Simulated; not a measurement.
C2H4O, SMILES `C[C]O` (charge 0, multiplicity 3).

Cartesian coordinates (Å):
```xyz
7

C     -0.7694    -0.0733     0.0235
C      0.6581    -0.4555    -0.0643
O      1.6447     0.3374    -0.5068
H     -0.9002     0.8352     0.6271
H     -1.2053     0.1199    -0.9681
H     -1.3410    -0.8746     0.4912
H      1.9132     0.1109    -1.4118
```
Charge 0, spin multiplicity 3.

Q: Give the CASSCF energy and the corrected energy for frozen-core SC-NEVPT2@CASSCF(2e,2o)/cc-pVTZ // B3LYP-D3(BJ)/def2-TZVP.

A: 
| Quantity | Value |
|---|---|
| CASSCF energy | -152.8769 Ha |
| corrected energy | -153.4058 Ha |

A triplet with two electrons in two orbitals has a single configuration, so both active orbitals are singly occupied and the CASSCF energy equals the ROHF energy.
